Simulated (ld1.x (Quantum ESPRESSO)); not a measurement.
Transferability test, PAW potential for Gd

ld1.x (Quantum ESPRESSO) 7.5 input, shortened:

```
&input
   title='Gd', zed=64., rel=2, dft='PW91', iswitch=3,
   config='[Xe] 4f7 5d1 6s2 6p0', rel_dist='average'
 /
 &inputp
   pseudotype=3, lpaw=.true., tm=.true., lloc=-1, rcloc=0.80,
   nlcc=.true., new_core_ps=.true., rcore=0.80,
   which_augfun='BESSEL', rmatch_augfun=0.75
 /
8
5S  1  0   2.00   0.00  1.70  2.25  0.0
6S  2  0   2.00   0.00  1.70  2.25  0.0
5P  2  1   6.00   0.00  2.35  2.55  0.0
6P  3  1   0.00   0.00  2.35  2.55  0.0
4D  3  2  10.00   0.00  0.85  1.05  0.0
5D  4  2   1.00   0.00  0.85  1.05  0.0
4F  4  3   7.00   0.00  1.10  1.15  0.0
4F  4  3   0.00   0.90  1.10  1.15  0.0
 &test
   configts(1)='4d10 4f7 5s2 5p6 5d1 6s2 6p0'
 /
```

Open shells are filled in proportion to 2j + 1 (rel_dist='average').

Energies are relative to the spin-unpolarised reference configuration 4d10 4f7 5s2 5p6 5d1 6s2 6p0; without spin polarisation the order of configurations can differ from experiment. Not all tests gave a result: test run stopped at test 4 of 7 (negative norm?).

```csv
valence configuration,charge,ΔE all-electron (eV),error AE − PS (meV)
4d10 4f7 5s2 5p6 5d1 6s1 6p0,+1,6.691,-5.9
4d10 4f7 5s2 5p6 5d1 6s0 6p0,+2,18.813,-32
4d10 4f7 5s2 5p6 5d0 6s0 6p0,+3,38.723,-6.9
```

The ghost test of this file was not conclusive.

Cost: the calculation behind this took 5.6 s of wall time on one thread (processor not recorded).
